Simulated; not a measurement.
Frontier orbitals of `C[NH][In]([NH]C)[NH]C`.

```xyz
19

C     0.630    2.656   -1.402
N    -0.391    1.747   -0.932
In   -0.001    0.000    0.001
N    -1.531   -1.199    0.543
C    -2.872   -1.085    0.013
N     1.835   -0.320    0.777
C     2.234   -1.550    1.425
H     1.029    2.421   -2.400
H     0.256    3.687   -1.435
H     1.477    2.658   -0.710
H    -1.223    1.782   -1.501
H    -1.300   -2.150    0.788
H    -3.120   -0.033   -0.154
H    -3.034   -1.611   -0.940
H    -3.613   -1.467    0.726
H     2.608    0.137    0.320
H     1.393   -1.969    1.985
H     2.589   -2.334    0.740
H     3.033   -1.370    2.156
```

Charge 0, multiplicity 1. Correlated methods include outer-core shells of In, which these sets cover unevenly. In: def2 effective core potential. The geometry is a stationary point of PBE0-D4/def2-TZVP. It is one conformer, not always the lowest. Basis def2-TZVPP.

| functional | HOMO (eV) | LUMO (eV) | gap (eV) |
| --- | --- | --- | --- |
| PBE | -4.67 | -1.45 | 3.22 |
| PBE0 | -5.99 | -0.62 | 5.37 |
| r2SCANh | -5.41 | -0.92 | 4.49 |
| ωB97M-V | -8.32 | 0.93 | 9.25 |
| HF | -9.26 | 1.84 | 11.10 |

A quarter of exact exchange (PBE0) shifts PBE's HOMO by −1.32 eV and its LUMO by +0.83 eV; full exchange at long range (ωB97M-V) shifts them by −3.65 and +2.37 eV. The gap opens from 3.22 to 9.25 eV, since occupied levels lose self-interaction and empty ones feel all the electrons. A positive LUMO is unbound and depends on the basis.

Wall times of runs on this molecule (19 atoms): PBE0-D4/def2-TZVPP single point, 2.3 s; B97M-V/def2-TZVPP single point, 3.6 s; wB97M-V/def2-TZVPP single point, 8.5 s; PBE0-D4/def2-TZVP relaxation, 21 s. They ran on one NVIDIA H100 GPU, with 2 threads of AMD EPYC 7R13. The hosts and some GPUs were shared, and the program was a development build.
